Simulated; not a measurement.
One start relaxed at several levels (unnamed code in def2-TZVP; correlated levels with the program's default frozen cores; the program runs unrestricted): Al2, multiplicity 5.

```xyz
2

Al     1.2522     0.0026     0.0150
Al    -1.2522    -0.0026    -0.0150
```
Charge 0, spin multiplicity 5.

CCSD(T) started from a stationary point reached with PBE0/def2-TZVP. Bonds are judged by distance (1.2 times the sum of covalent radii, 1.32 for bridging hydrogen, 1.5 where pieces are held stiffly; atoms across a flat four-ring of two O, N, S or halogen bridges, and doubly bridged s-block atoms, are not joined).

The multiplicity alone is fixed; the levels may sit in different spatial states.

| level | first stationary point | lowering from it (kcal/mol) | final structure | point group | Al–Al bonds (Å) | lowest mode (cm⁻¹) | rough cost (core-s, shared machine) |
|---|---|---|---|---|---|---|---|
| PBE | minimum | 0.0 | same bonds | D∞h | 2.383 | 436 | 10 |
| r2SCAN | minimum | 0.0 | same bonds | D∞h | 2.370 | 456 | 30 |
| B3LYP (VWN5) | minimum | 0.0 | same bonds | D∞h | 2.367 | 448 | 20 |
| PBE0 | minimum | 0.0 | same bonds | D∞h | 2.358 | 462 | 20 |
| CCSD(T) | minimum | 0.0 | same bonds | D∞h | [?] | [?] | 100 (from a pre-relaxed start) |

**Question.** Estimate the withheld CCSD(T) entries.

**Answer.** 
- CCSD(T), Al–Al bonds (Å): 2.384
- CCSD(T), lowest mode (cm⁻¹): 442

PBE: At this level the state lies 37.8 kcal/mol above the end found at multiplicity 3.
PBE, r2SCAN, B3LYP (VWN5), PBE0: At the end point <S²> = 6.00.
r2SCAN: At this level the state lies 30.2 kcal/mol above the end found at multiplicity 3.
B3LYP (VWN5): At this level the state lies 44.5 kcal/mol above the end found at multiplicity 3.
PBE0: At this level the state lies 34.2 kcal/mol above the end found at multiplicity 3.
CCSD(T): At this level the state lies 35.5 kcal/mol above the end found at multiplicity 3.
CCSD(T): At the end point <S²> of the reference = 6.00.
